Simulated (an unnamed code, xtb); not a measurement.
# Two isomers of C2H12Al2N2

Structure I is `C[CH2][AlH-]1[NH2+][AlH2-][NH2+]1`, a singlet and structure II is `[CH3][Al@H-]1[NH2+][Al@@H-]([CH3])[NH2+]1`, a singlet. Both are isolated molecules in the gas phase, relaxed with PBE0-D4/def2-SVP; each stands in its lowest conformer found.

Q: Estimate which is lower in electronic energy at CCSD(T)/def2-SVP + ΔMP2/def2-TZVPP, and by roughly how much.

A: The CCSD(T)/def2-SVP + ΔMP2/def2-TZVPP calculation puts structure II lower, by 57.9 kJ/mol.

How the difference moves with the method:

```csv
level,geometry,E(II) − E(I) (kJ/mol),departure from the last row (kJ/mol),"job, with rough time for the two"
PBE0-D4/def2-SVP,PBE0-D4/def2-SVP,−51.3,+6.6,"optimisation, 4.7 min"
HF/def2-SVP,PBE0-D4/def2-SVP,−48.2,+9.7,part of the CCSD(T) run
MP2/def2-SVP,PBE0-D4/def2-SVP,−48.7,+9.1,part of the CCSD(T) run
CCSD(T)/def2-SVP,PBE0-D4/def2-SVP,−45.6,+12.3,single point
CCSD(T)/def2-SVP + ΔMP2/def2-TZVPP,PBE0-D4/def2-SVP,−57.9,,"single point, 2.7 min"
```

As drawn, II has 1 C–Al, 1 C–H in place of 1 C–C, 1 Al–H.

None of the levels shown reverses the order. The largest departure from CCSD(T)/def2-SVP + ΔMP2/def2-TZVPP is that of CCSD(T)/def2-SVP, 12.3 kJ/mol. A small imaginary or near-zero mode remains, so no thermal terms are given. Levels run at GFN2-xTB geometries aren't shown. The last row adds to CCSD(T) the change of the MP2 difference between the two basis sets, here −12.3 kJ/mol.

The correlated steps freeze 14 core orbitals. Run with the unnamed code, xtb 6.7.1; the last row on 2 threads of Intel(R) Xeon(R) Platinum 8259CL CPU @ 2.50GHz (Skylake/Cascade Lake) on a shared host.
